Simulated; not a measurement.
Reactions of CH4F3GeN (`C[NH][Ge]([F])([F])[F]`).

Isolated molecules relaxed with PBE0-D4/def2-TZVP; ΔE leaves out vibrations. CBS: MP2 limit from def2 TZ/QZ plus the TZ coupled-cluster correction, frozen cores. This one scheme is used for every species, atoms too. For atomizations the MP2-based limit and the directly extrapolated one differ by several kJ/mol either way, and by 10 to 25 for some Ge, Se and Sn compounds, so smaller differences from it don't rank the levels. Functionals use def2-TZVPP. No spin–orbit coupling; open shells (•) take unrestricted orbitals. Spin–orbit coupling would lower the free atoms: a little for C, F; clearly for Ge. For Ge outer-core shells are correlated without core-valence functions, so the limit isn't a true one: a few kJ/mol of doubt a bond, and 10 to 20 or more in all where bonds break to atoms. Scalar relativity is left out up to krypton. One conformer a species, not always the lowest. Close contacts that the SMILES don't draw, and that count in the energies: Ge···O 2.15 Å in `CC(=O)[O][Ge]([F])([F])[F]`.

```csv
reaction,CCSD(T)/CBS(def2) (kcal/mol)
`C[NH][Ge]([F])([F])[F]` → C• + 3 F• + Ge• + 4 H• + N•,899.1
`C[NH][Ge]([F])([F])[F]` + `CC(=O)O` → `CC(=O)[O][Ge]([F])([F])[F]` + CH₃NH₂,?
`C[NH][Ge]([F])([F])[F]` + H₂O → `[OH][Ge]([F])([F])[F]` + CH₃NH₂,-0.8
`C[NH][Ge]([F])([F])[F]` → `[F][Ge]([F])[F]`• + `C[NH]`•,95.2
`C[NH][Ge]([F])([F])[F]` → `[F][GeH]([F])[F]` + `C=N`,35.5
```

Q: Fill in the missing values. (Estimate.)

A: The calculation gave: `C[NH][Ge]([F])([F])[F]` + `CC(=O)O` → `CC(=O)[O][Ge]([F])([F])[F]` + CH₃NH₂: +0.3 kcal/mol.

Largest T1 diagnostic: 0.015, for `[F][Ge]([F])[F]`•.

Wall times of runs on species here (3 to 11 atoms): PBE0-D4/def2-TZVPP single point (10 runs), 0.2 to 7 s each on 2 to 4 threads, plus one NVIDIA H100 GPU for one of the runs; PBE0-D4/def2-TZVP vibrational analysis (10 runs), 0.8 s to 3.8 min each on 2 to 4 threads, plus one NVIDIA H100 GPU for one of the runs. They ran on various AMD EPYC and Arm Neoverse processors (where recorded). Some hosts and some GPUs were shared, so the times are rough. The program was a development build.
